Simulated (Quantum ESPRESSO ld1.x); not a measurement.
Species: the polonium ion Po11+. Configuration: [Xe] 4f14 5d5 (the NIST ground configuration). All-electron calculation, Dirac Kohn-Sham, BLYP, spin-unpolarised, spherical densities, point nucleus; open shells are shared between the two j in proportion to 2j + 1. Program: ld1.x of Quantum ESPRESSO 7.5.

Radial electron density D(r) = 4 pi r^2 rho(r):

| r (bohr) | D(r) (e/bohr) |
|---|---|
| 0.001029 | 15.07 |
| 0.001189 | 18.42 |
| 0.001362 | 22.17 |
| 0.00156 | 26.57 |
| 0.001788 | 31.70 |
| 0.002048 | 37.60 |
| 0.002347 | 44.31 |
| 0.002688 | 51.85 |
| 0.00308 | 60.16 |
| 0.003529 | 69.14 |
| 0.004075 | 79.17 |
| 0.004669 | 88.85 |
| 0.005349 | 98.32 |
| 0.006128 | 107.1 |
| 0.007021 | 114.6 |
| 0.008044 | 120.4 |
| 0.009216 | 123.8 |
| 0.01056 | 124.7 |
| 0.0121 | 123.1 |
| 0.01397 | 119.3 |
| 0.01601 | 114.9 |
| 0.01834 | 111.2 |
| 0.02101 | 110.1 |
| 0.02407 | 112.9 |
| 0.02758 | 120.4 |
| 0.03159 | 131.7 |
| 0.0362 | 144.2 |
| 0.04147 | 154.5 |
| 0.04789 | 158.8 |
| 0.05487 | 154.7 |
| 0.06286 | 144.2 |
| 0.07202 | 132.6 |
| 0.08251 | 126.0 |
| 0.09453 | 128.8 |
| 0.1083 | 139.0 |
| 0.1241 | 148.9 |
| 0.1422 | 148.8 |
| 0.1642 | 133.5 |
| 0.1881 | 110.6 |
| 0.2155 | 91.96 |
| 0.2469 | 86.89 |
| 0.2829 | 93.83 |
| 0.3241 | 101.7 |
| 0.3713 | 99.20 |
| 0.4254 | 84.04 |
| 0.4873 | 62.86 |
| 0.5628 | 43.67 |
| 0.6448 | 32.92 |
| 0.7387 | 27.57 |
| 0.8464 | 23.62 |
| 0.9697 | 18.63 |
| 1.111 | 12.75 |
| 1.273 | 7.369 |
| 1.458 | 3.544 |
| 1.671 | 1.397 |
| 1.929 | 0.4111 |
| 2.21 | 0.1006 |
| 2.532 | 0.01829 |
| 2.901 | 0.002311 |
| 3.324 | 0.0001941 |

D(r) has 4 maxima, at r = 0.0103, 0.0479, 0.133, 0.340 bohr, and minima at 0.0205, 0.0852, 0.241 bohr, inside which lie 2.04, 11.03, 30.10 electrons.

Cost: the calculation behind this needed 1.3 s of wall time on one thread (processor not recorded).
